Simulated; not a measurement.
Results of a calculation; reference values are marked as such.
Polarisability of the radium ion Ra5+, [Hg] 6p3, at imaginary frequency. Level of theory: scalar-relativistic Kohn-Sham, PBE, spin-unpolarised, spherical densities, finite nucleus; Fermi nuclear charge, rms radius 5.7211 fm (a radial shooting solver on a logarithmic mesh with Libxc functionals). Response by self-consistent Sternheimer equations with the Hartree and adiabatic LDA kernel, the relativistic mass of each level held fixed and spin-orbit coupling left out.

w (hartree)  alpha1(iw) (bohr^3)
0.00266                    6.466
0.0143                     6.465
0.0360                     6.458
0.0697                     6.437
0.118                      6.384
0.186                      6.267
0.280                      6.034
0.413                      5.608
0.605                      4.910
0.892                      3.931
1.35                       2.815
2.12                       1.787
3.59                      0.9686
6.94                      0.3908
17.5                     0.09563

Static values: alpha1 = 6.466 bohr^3 (0.9581 angstrom^3; uncoupled 10.75). C6 = 38.29, triple-dipole C9 = 172.8 atomic units. One-pole (London) frequency 4 C6 / (3 alpha1^2) = 1.221 hartree, against 2.252 for minus the highest occupied eigenvalue.

Cost: the calculation behind this took 0.83 s of wall time on one thread (processor not recorded).
